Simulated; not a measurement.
```yaml
crystal:
  periodic: [false, false, false]
  atoms:
    - {symbol: C, position_ang: [-2.518998, 0.676672, 0.593914]}
    - {symbol: C, position_ang: [-1.709769, -0.363797, 0.789428]}
    - {symbol: In, position_ang: [0.308051, -0.366015, 0.062042]}
    - {symbol: C, position_ang: [1.563289, -2.083906, 0.421442]}
    - {symbol: Si, position_ang: [1.088103, 1.735948, -1.216598]}
    - {symbol: H, position_ang: [-3.545853, 0.696318, 0.957372]}
    - {symbol: H, position_ang: [-2.197930, 1.567996, 0.058897]}
    - {symbol: H, position_ang: [-2.112620, -1.216171, 1.336074]}
    - {symbol: H, position_ang: [1.630245, -2.272017, 1.495452]}
    - {symbol: H, position_ang: [2.568115, -1.945867, 0.023469]}
    - {symbol: H, position_ang: [1.117670, -2.966653, -0.043086]}
    - {symbol: H, position_ang: [2.270800, 2.357278, -0.552806]}
    - {symbol: H, position_ang: [0.037060, 2.788223, -1.317573]}
    - {symbol: H, position_ang: [1.501836, 1.391989, -2.608015]}
basis:
  gaussian: {orbitals: def2-mTZVP}
magnetization: {spin_polarized: true, initial_magnetization: 0}
hamiltonian: {xc: {name: HF}}
correlation: {method: mp2, frozen_orbitals: {C: 0}}
```

```sh
$ dft run in.yaml --threads 4 --pin off --events-out ev --progress --plain --max-ram 10444MiB
```

Shortened log:

```
Functional definition: HF
Error: "frozen_orbitals" has no count for In
```

Q: Something in this input is off. What?

A: Frozen orbitals are typed for one element alone, and the program wants a count for each. The input was rejected before any iteration.
